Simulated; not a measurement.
The dysprosium ion Dy11+, configuration [Kr] 4d10 4f7 5s2.

All-electron calculation, scalar-relativistic Kohn-Sham, exchange-only LDA, spin-polarised, spherical densities, point nucleus; open shells are filled with parallel spins first (spin-orbit coupling, left out, can overturn this in heavy ions). Program: a radial shooting solver on a logarithmic mesh with Libxc functionals.

Energy parts (hartree):
total: -12108.1665
kinetic: 13069.0562
electron-nucleus: -29242.2060
Hartree: 4307.3109
exchange: -242.3277

Orbitals (lengths in bohr, moments of r in powers of bohr):
orbital	occ.	eigenvalue (hartree)	<r>	<1/r>
1s down	1	-1977.641	0.02113	74.52
1s up	1	-1977.640	0.02113	74.52
2s up	1	-335.4887	0.08983	17.32
2s down	1	-335.4834	0.08982	17.32
2p up	3	-298.6234	0.07948	16.09
2p down	3	-298.6198	0.07947	16.09
3s up	1	-80.43647	0.2349	6.366
3s down	1	-80.29393	0.2346	6.374
3p up	3	-69.11889	0.2337	5.969
3p down	3	-68.97741	0.2334	5.978
3d up	5	-54.52265	0.2123	5.664
3d down	5	-54.41256	0.2119	5.672
4s up	1	-21.76473	0.5269	2.709
4s down	1	-21.46874	0.5271	2.707
4p up	3	-18.00584	0.5563	2.492
4p down	3	-17.71458	0.5568	2.489
4d up	5	-12.87597	0.5958	2.220
4d down	5	-12.59064	0.5971	2.214
5s up	1	-8.06724	1.127	1.199
5s down	1	-7.89498	1.138	1.184
4f up	7	-7.18047	0.6762	1.812
4f down	0	-6.90214	0.6848	1.797

The highest occupied level is 4f up at -195.39 eV. The density falls to 0.001 e/bohr^3 at r = 2.23 bohr. For comparison, the ionisation energy in NIST's Atomic Spectra Database is 224 eV (theoretical). In exact Kohn-Sham theory the highest level is minus the ionisation energy, but local and semilocal functionals leave it too shallow, through self-interaction and a potential that decays too fast; potentials with the right tail come closer. Spin moment in Bohr magnetons: 7.

The calculation behind this took 0.25 s on one thread (processor not recorded).
